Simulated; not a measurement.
Reaction (substitution at a C–O bond): `C=COCCO` + HBr → `C=CBr` + `OCCO`

Computed with an electronic-structure code on PBE0-D4/def2-TZVP structures; ΔE is electronic, products minus reactants. CCSD(T)/CBS adds triple-zeta CCSD(T) − MP2 to the extrapolated MP2 energy (def2 sets, frozen cores). This one scheme is used for every species. DFT in def2-TZVPP. B3LYP here is the variant with VWN-RPA as its local correlation; programs differ in this. For Br outer-core shells are correlated without core-valence functions, which leaves a few kJ/mol of doubt a bond. Scalar relativity is left out up to krypton. One conformer a species, not always the lowest.

| level | ΔE (kJ/mol) |
| --- | --- |
| B3LYP | 10.5 |
| HF/def2-TZVPP | 15.2 |
| CCSD(T)/def2-TZVPP | 10.2 |
| MP2/CBS(def2) | 5.0 |

Q: What does CCSD(T)/CBS give? (An estimate is asked.)

A: the program gave: +8.6 kJ/mol. The listed levels differ from it by 1.9, 6.6, 1.6, -3.6 kJ/mol.

Largest T1 diagnostic among the species: 0.012.

The D4 term adds +3.2 kJ/mol with B3LYP and +2.3 kJ/mol with PBE0; it sums over pairs of atoms, weighted by their polarisabilities, and B3LYP, whose exchange is more repulsive, gets the larger term. In def2-TZVPP, CCSD(T) changes the Hartree–Fock value by −5.0 kJ/mol (the triples alone add −0.1 kJ/mol) and MP2 changes it by −8.6 kJ/mol.

CCSD(T)/CBS has its own doubt, a few kJ/mol and more with outer-core shells, so smaller differences from it don't rank the levels.

Wall times of runs on species here (2 to 14 atoms): PBE0-D4/def2-TZVPP single point (4 runs), 0.5 to 2.9 s each on 2 to 4 threads, plus one NVIDIA H100 GPU for one of the runs; PBE0-D4/def2-TZVP vibrational analysis (2 runs), 3.5 to 29 s each on 2 to 4 threads. They ran on AMD EPYC 7R13 or Arm Neoverse V2. The hosts and some GPUs were shared with other jobs. The program was a development build.
